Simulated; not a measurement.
Reactions of CH6SSiZn, SMILES `[CH3][Zn][S][SiH3]`.

Isolated molecules relaxed with PBE0-D4/def2-TZVP; ΔE leaves out vibrations. CCSD(T)/CBS is the MP2 limit (def2-TZVPP, def2-QZVPP) plus CCSD(T) − MP2 in def2-TZVPP, frozen cores. This one scheme is used for every species, atoms too. For atomizations the MP2-based limit and the directly extrapolated one differ by several kJ/mol either way, and by 10 to 25 for some Ge, Se and Sn compounds, so smaller differences from it don't rank the levels. DFT in def2-TZVPP. Open shells (•) are unrestricted, without spin–orbit coupling. Spin–orbit coupling would lower the free atoms: a little for C, S, Si. Elements past krypton have def2 core potentials. For Te outer-core shells are correlated without core-valence functions, so the limit isn't a true one: a few kJ/mol of doubt a bond, and 10 to 20 or more in all where bonds break to atoms. Scalar relativity is left out up to krypton. Each species was taken in one conformer, which may not be the lowest.

| reaction | CCSD(T)/CBS(def2) (eV) |
| --- | --- |
| `[CH3][Zn][S][SiH3]` + H₂Te → `[CH3][Zn][TeH]` + `[SiH3]S` | -0.18 |
| `[CH3][Zn][S][SiH3]` + `[SiH3]Cl` → `[CH3][Zn][SiH2]Cl` + `[SiH3]S` | ? |
| `[CH3][Zn][S][SiH3]` + `N=CO` → `[CH3][Zn][O]C=N` + `[SiH3]S` | ? |
| `[CH3][Zn][S][SiH3]` → `[CH3][Zn][S]`• + `[SiH3]`• | ? |
| `[CH3][Zn][S][SiH3]` → C• + 6 H• + S• + Si• + Zn (atom) | 31.57 |
| `[CH3][Zn][S][SiH3]` + `C[Si](C)(C)O` → `[CH3][Zn][O][Si](C)(C)C` + `[SiH3]S` | 0.39 |
| `[CH3][Zn][S][SiH3]` + `BCBCC` → `B[CH2][Zn][CH3]` + `CCBS[SiH3]` | 0.06 |
| `[CH3][Zn][S][SiH3]` + BH₃ → `[BH2][Zn][S][SiH3]` + CH₄ | -0.09 |
| `[CH3][Zn][S][SiH3]` + H–F → `[CH3][Zn][F]` + `[SiH3]S` | 0.26 |
| `[CH3][Zn][S][SiH3]` + H₂ → `[CH3][ZnH]` + `[SiH3]S` | 1.03 |

(1) Fill in the missing values. (An estimate is asked.)

Largest T1 diagnostic: 0.017, for Zn (atom).

Answers

(1) The program gave: `[CH3][Zn][S][SiH3]` + `[SiH3]Cl` → `[CH3][Zn][SiH2]Cl` + `[SiH3]S`: +0.98 eV; `[CH3][Zn][S][SiH3]` + `N=CO` → `[CH3][Zn][O]C=N` + `[SiH3]S`: +0.65 eV; `[CH3][Zn][S][SiH3]` → `[CH3][Zn][S]`• + `[SiH3]`•: +4.05 eV.

Wall times of runs on species here (2 to 19 atoms): PBE0-D4/def2-TZVPP single point (22 runs), 0.05 to 9.5 s each on 2 to 4 threads, plus one NVIDIA H100 GPU for one of the runs; CCSD(T)/def2-QZVPP single point (8 runs), 0.15 s to 9.2 min each on 2 threads; PBE0-D4/def2-TZVP relaxation (22 runs), 0.15 to 58 s each on 2 to 4 threads, plus one NVIDIA H100 GPU for 2 of the runs; PBE0-D4/def2-TZVP vibrational analysis (19 runs), 0.15 s to 2.9 min each on 2 to 4 threads, plus one NVIDIA H100 GPU for one of the runs. They ran on various AMD EPYC, Arm Neoverse and Intel Xeon processors (where recorded). Some hosts and some GPUs were shared, and the program was a development build.
